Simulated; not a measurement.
The first iterations of a band of CH7ClN2Si (12 atoms, charge 0, multiplicity 1).

All numbers below come from RKS PBE0-D4/def2-SVP.

```yaml
movable_images: 9
climbing_image: yes
spring: 5.0 eV/Å²
optimiser: quadratic models (default)
start_path: through a guess of the saddle point
force_threshold: 0.05 eV/Å
iteration_limit: 60
end_points: relaxed
```

Image 0:

```xyz
12
Properties=species:S:1:pos:R:3
Si 0.075 0.467 0.820
N 1.398 -0.130 1.730
N 0.097 -0.318 -0.698
C -1.007 -0.409 -1.623
H 1.010 -0.464 -1.116
H -1.312 0.311 1.342
Cl 0.393 2.532 0.794
H 1.840 0.451 2.431
H 1.488 -1.119 1.931
H -1.041 -1.395 -2.118
H -1.957 -0.290 -1.081
H -0.985 0.364 -2.413
```

Image 10:

```xyz
12
Properties=species:S:1:pos:R:3
Si -0.318 0.480 0.794
N 1.411 -0.319 1.320
N -0.603 -0.254 -0.572
C -1.130 -0.286 -1.880
H 1.434 -1.205 0.808
H -1.031 0.238 2.084
Cl 0.373 2.477 1.000
H 2.170 0.275 0.978
H 1.550 -0.485 2.319
H -0.598 -1.020 -2.519
H -2.198 -0.581 -1.917
H -1.061 0.682 -2.415
```

| iteration | highest image above the first end (eV) | largest band force component (eV/Å) |
| --- | --- | --- |
| 1 | 3.115 | 5.464 |
| 2 | 2.218 | 2.115 |
| 3 | 2.121 | 5.241 |
| 4 | 2.090 | 1.478 |

Problem. Does the band converge within its limit, and where does its top end?

Solution. The forces met the threshold. It ended after 14 iterations with the highest image 2.085 eV above the first end. A structure lower than the last end lies on the path between it and the top, so the climb from that side starts below the end, which may itself be a saddle point or a shallow side well. A vibrational analysis at the climbing image gives one clearly imaginary mode, 984i cm⁻¹: a first-order saddle point. The orbitals stay closed-shell, which can raise the energy where a bond breaks towards radicals; this wasn't checked here.

The run took 6.2 min on 2 threads of Arm Neoverse V2 (shared host), peak memory 0.26 GiB.
